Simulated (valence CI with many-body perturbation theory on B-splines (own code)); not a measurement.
Values are calculated unless marked as measured or tabulated.
## Cf⁷⁴⁺: what each term of the Hamiltonian does

Method: configuration interaction combined with many-body perturbation theory (CI+MBPT): six valence electrons over a frozen Dirac-Fock core [Ar], radial functions for each j: 7 s, 7 p, 8 d, 6 f, 4 g, 1 h, with the one-electron correlation potential Σ1, the two-electron term Σ2, the three-electron term Σ3, Breit, model QED; selected CI, second order for the rest, scaled by the run's own slope (own B-spline code, finite nucleus).

The last digits are not significant, and no measured levels were compared; by estimate large intervals hold to a few tenths of a per cent, small ones and those within an open d or f shell to about a per cent. Among the levels kept, up to 600 cm⁻¹ of a level comes from second order outside the variational space, and about a tenth of that is noise between levels of different J, which matters for small intervals. The list stops below the first excitations out of the core. Only levels of the ground parity were solved; by the run's estimate the other parity begins above the list, which can be wrong where configurations are misplaced.

Each rung adds one term. CI alone is the Dirac-Coulomb CI over the frozen core; QED comes last and gives the full result, which names the levels. Energies are above (3d3/2^4 3d5/2^2) J=4 on the same rung, in eV.

Levels are named by their leading jj configuration (3d3/2^4 stands for four electrons in 3d with j = 3/2), which in mixed levels can hold well under half, so a name can repeat and another be missing. Letters in brackets count levels of one name in rising energy.

```csv
Level,CI alone,Σ1,Σ2,Σ3,Breit,QED,Full
(3d3/2^4 3d5/2^2) J=2,11.35,+0.004,-0.504,-0.086,+1.940,0.000,12.70
(3d3/2^4 3d5/2^2) J=0,39.71,+0.015,-0.944,-0.129,+4.275,+0.001,42.92
(3d3/2^3 3d5/2^3) J=4 [a],257.67,+0.640,+1.209,+0.130,-4.760,+0.630,255.52
(3d3/2^3 3d5/2^3) J=3 [a],256.95,+0.642,+1.064,+0.150,-3.404,+0.631,256.03
(3d3/2^3 3d5/2^3) J=1 [a],263.57,+0.644,+0.782,+0.056,-1.856,+0.629,263.83
(3d3/2^3 3d5/2^3) J=6,271.55,+0.643,+1.430,-0.190,-9.763,+0.630,264.30
(3d3/2^3 3d5/2^3) J=5,270.55,+0.643,+1.181,+0.045,-7.540,+0.629,265.51
(3d3/2^3 3d5/2^3) J=2 [a],279.91,+0.646,+0.479,-0.075,-3.784,+0.630,277.80
(3d3/2^3 3d5/2^3) J=3 [b],282.72,+0.647,+0.554,+0.121,-4.989,+0.630,279.68
(3d3/2^3 3d5/2^3) J=0,293.83,+0.648,+0.045,+0.291,-3.815,+0.625,291.63
(3d3/2^3 3d5/2^3) J=4 [b],303.86,+0.654,+0.398,-0.039,-5.207,+0.632,300.30
(3d3/2^3 3d5/2^3) J=3 [c],305.24,+0.652,+0.165,+0.075,-3.473,+0.628,303.29
(3d3/2^3 3d5/2^3) J=1 [b],303.08,+0.653,+0.042,+0.121,-1.204,+0.629,303.32
(3d3/2^3 3d5/2^3) J=2 [b],305.69,+0.656,+0.059,+0.145,-3.093,+0.634,304.09
```

The middle columns are the shifts that each term adds.

Task: How does the ionisation energy move along the ladder, and which term matters most?

Result: CI alone 9469.5, + Σ1 9471.6, + Σ2 9485.3, + Σ3 9485.6, + Breit 9479.5, + QED 9479.4 eV. The largest step is Σ2, 13.7 eV. NIST lists 9480 ± 90 eV (theoretical).

Time and hardware: the calculation behind this took 4.5 min of wall time on one thread of Intel Xeon at 2.3 GHz. The host was shared, so the time is rough.
